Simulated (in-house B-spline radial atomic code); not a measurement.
The numbers below are computed, except where a source is named.
## C6 from the polarisability at imaginary frequency: Ra2+

BP86 linear response of the closed shell [Xe] 4f14 5d10 6s2 6p6, from a B-spline radial code for spherical atoms; scalar-relativistic (spin-free one-electron X2C), finite nucleus, no spin-orbit coupling; shells from n = 4 respond.

The dispersion coefficient of two like species is C6 = (3/π) ∫ α(iu)² du from 0 to ∞.

```
u (hartree)  α(iu) (bohr³)
          0          13.72
      0.156          13.19
      0.364          11.33
      0.624          8.641
       1.04          5.545
       1.56          3.511
       2.34          2.116
       3.64          1.171
        5.2          0.701
       7.79         0.3779
         13         0.1686
         26        0.05635
```

(1) Fit one oscillator, α(iu) = α(0)/(1 + u²/ω²), through u = 1.04 and estimate C6.

(2) How does that compare with the full integral?

Answers

(1) From α(0)/α(iu) − 1 = 13.72/5.545 − 1 = 1.4743, ω = u/√1.4743 = 0.8565 hartree (23.3 eV). London's formula gives C6 = (3/4) α(0)² ω = 0.75 × 13.72² × 0.8565 = 120.9 hartree·bohr⁶, and the oscillator holds f = α(0) ω² = 10.07 electrons, of a sum of oscillator strengths of 65.7.

(2) The program's quadrature over all excitations gives C6 = 122.9, so the single oscillator is off by -1.6 %. At the last point the fit gives α = 0.0149 against 0.0563: higher excitations, and deeper shells where there are any, keep the true curve higher at large u.

Cost: the run behind this took 3.7 s on one thread of Intel Xeon Platinum 8559C (Emerald Rapids). The host was shared with other jobs.
